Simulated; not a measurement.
The gradient vanishes at this geometry of C3H10Ge.

```xyz
14

C     -1.0452    -1.5490    -0.1034
C      1.8054    -0.1337     0.4746
C     -0.8302     1.6772    -0.0128
Ge     0.0991     0.0077    -0.5072
H     -1.2706    -1.5877     0.9714
H     -1.9927    -1.4854    -0.6551
H     -0.5412    -2.4828    -0.3866
H      2.3361    -1.0541     0.1964
H      1.6214    -0.1524     1.5578
H      2.4542     0.7228     0.2471
H     -1.0529     1.6852     1.0632
H     -1.7755     1.7710    -0.5640
H     -0.2057     2.5503    -0.2448
H      0.3978     0.0307    -2.0368
```
Charge 0, spin multiplicity 1.

**Question.** Is this stationary point a minimum or a saddle point for PBE/def2-TZVP, restricted? Give the evidence from the Hessian.

**Answer.** Minimum. Harmonic wavenumbers (cm⁻¹): 119, 128, 129, 168, 168, 179, 552, 578, 578, 596, 596, 686, 814, 814, 819, 828, 829, 1213, 1213, 1224, 1406, 1410, 1410, 1417, 1418, 1424, 2033, 2980, 2980, 2981, 3064, 3064, 3065, 3068, 3068, 3068.
